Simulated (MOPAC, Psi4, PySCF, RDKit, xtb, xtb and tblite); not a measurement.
Two geometries of SMILES CCCCC(F)(F)F, relaxed at GFN2-xTB with one dihedral held; other torsions can differ between them too.

Structure A

```
17

C      2.5271     0.3404    -0.3147
C      1.3160    -0.4716     0.1280
C      0.0026     0.2514    -0.1879
C     -1.1370    -0.7330    -0.4551
C     -2.4317    -0.0049    -0.7447
F     -3.4448    -0.8538    -0.9895
F     -2.3443     0.7963    -1.8179
F     -2.8283     0.7710     0.2759
H      3.4471    -0.1798    -0.0602
H      2.5363     1.3120     0.1742
H      2.5073     0.4972    -1.3904
H      1.3328    -1.4306    -0.3952
H      1.3779    -0.6800     1.1967
H      0.1384     0.8682    -1.0794
H     -0.2699     0.9140     0.6348
H     -1.3090    -1.3758     0.4107
H     -0.9126    -1.3591    -1.3205
```

Structure B

```
17

C      2.5553     0.3748    -0.2693
C      1.3416    -0.4797     0.0775
C      0.0195     0.2397    -0.2316
C     -0.6468    -0.3147    -1.4923
C     -1.9195     0.4377    -1.8153
F     -2.5217    -0.0386    -2.9188
F     -1.7054     1.7439    -2.0372
F     -2.8273     0.3648    -0.8295
H      3.4743    -0.1674    -0.0605
H      2.5567     1.2895     0.3183
H      2.5496     0.6430    -1.3235
H      1.3876    -1.4210    -0.4717
H      1.3818    -0.7220     1.1405
H      0.2026     1.3073    -0.3612
H     -0.6755     0.1228     0.6021
H     -0.9119    -1.3653    -1.3615
H      0.0156    -0.2210    -2.3551
```

Question: Which is lower in energy at the level B3LYP-D3(BJ)/def2-SVP // GFN2-xTB (Psi4), and by how much?

Answer: A is lower, by 4.73 kJ/mol (dihedral C1–C2–C3–C4: 150° in A, 105° in B).

E(B) − E(A) in kJ/mol at the other levels, on the same two geometries: GFN2-xTB (xtb and tblite) 3.24; MMFF94 // GFN2-xTB (RDKit) 6.03; B3LYP/def2-SVP // GFN2-xTB (Psi4) 5.27; PBE/def2-SVP // GFN2-xTB (Psi4) 5.07; PBE-D3(BJ)/def2-SVP // GFN2-xTB (Psi4) 4.72; UFF // GFN2-xTB (RDKit) 5.76; AM1, restricted, heats of formation // GFN2-xTB (MOPAC) 2.66; PM6, restricted, heats of formation // GFN2-xTB (MOPAC) 1.87; GFN1-xTB // GFN2-xTB (xtb) 2.49; restricted B3LYP/6-31G*, spherical d, density fitting // GFN2-xTB (PySCF) 5.53; restricted Hartree-Fock/STO-3G // GFN2-xTB (PySCF) 5.20; restricted Hartree-Fock/6-31G*, spherical d, density fitting // GFN2-xTB (PySCF) 5.91; restricted MP2 (frozen core)/6-31G*, spherical d // GFN2-xTB (PySCF) 5.56.
